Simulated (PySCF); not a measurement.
Finite-field polarisability of Si²⁺ (silicon, charge +2)

[Ne] 3s2, closed-shell 1S. All numbers are calculated (PySCF 2.14, the spin-free X2C one-electron Hamiltonian (Gaussian nucleus), in aug-cc-pVDZ-DK (5s4p2d, 27 functions)). Frozen: [Ne]. Energy changes in a uniform field (μhartree):

| axis | F (au) | HF | MP2 | CCSD | CCSD(T) |
| --- | --- | --- | --- | --- | --- |
| x | 0.004 | -99.244 | -95.338 | -93.406 | -93.406 |
| x | 0.008 | -396.996 | -381.376 | -373.644 | -373.644 |

(1) Derive α along x at CCSD(T) from the two fields.

(2) And the mean polarisability at each level?

A double-zeta set is small for polarisabilities.

Results:

(1) With ΔE = −αF²/2 − γF⁴/24, α = −(16 ΔE(F) − ΔE(2F))/(6F²) = 11.68 bohr³.

(2) HF 12.41, MP2 11.92, CCSD 11.68, CCSD(T) 11.68 bohr³.
